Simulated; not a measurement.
Results of a calculation; reference values are marked as such.
Species: the californium ion Cf58+. Configuration: [Kr] 4d4. Code: a radial shooting solver on a logarithmic mesh with Libxc functionals. Model: scalar-relativistic Kohn-Sham, PBEsol, spin-polarised, spherical densities, finite nucleus; open shells are filled with parallel spins first (spin-orbit coupling, left out, can overturn this in heavy ions); Fermi nuclear charge, rms radius 5.84 fm (estimated from 0.836 A^(1/3) + 0.57 fm).

Unscreened Slater integrals over Kohn-Sham orbitals (hartree). They are taken over the spin-up orbitals.

integral,value
"F0(4d,4d)",3.1892
"F2(4d,4d)",1.6178
"F4(4d,4d)",1.1042
"F0(4d,4p)",3.1717
"F2(4d,4p)",1.6141
"G1(4d,4p)",1.9967
"G3(4d,4p)",1.2834
"F0(4d,4s)",3.2594
"G2(4d,4s)",1.6181
"F0(4d,3d)",4.0677
"F2(4d,3d)",1.2420
"F4(4d,3d)",0.63173
"G0(4d,3d)",0.38957
"G2(4d,3d)",0.50611
"G4(4d,3d)",0.40168
"F0(4p,4p)",3.1652
"F2(4p,4p)",1.6374
"F0(4p,4s)",3.2492
"G1(4p,4s)",2.1593
"F0(4p,3d)",4.0008
"F2(4p,3d)",1.1748
"G1(4p,3d)",0.37821
"G3(4p,3d)",0.38576
"F0(4s,4s)",3.3451
"F0(4s,3d)",4.1663
"G2(4s,3d)",0.41806
"F0(3d,3d)",7.2111
"F2(3d,3d)",3.6974
"F4(3d,3d)",2.3845

Derived for the open shells (J is the average intra-shell exchange parameter used in DFT+U). 4d: Racah B = F2/49 - 5 F4/441 = 0.02050 hartree, C = 35 F4/441 = 0.08763 hartree, C/B = 4.28, F4/F2 = 0.683, J = (F2 + F4)/14 = 0.1944 hartree.

Cost: the run behind this took 0.17 s on one thread (processor not recorded).
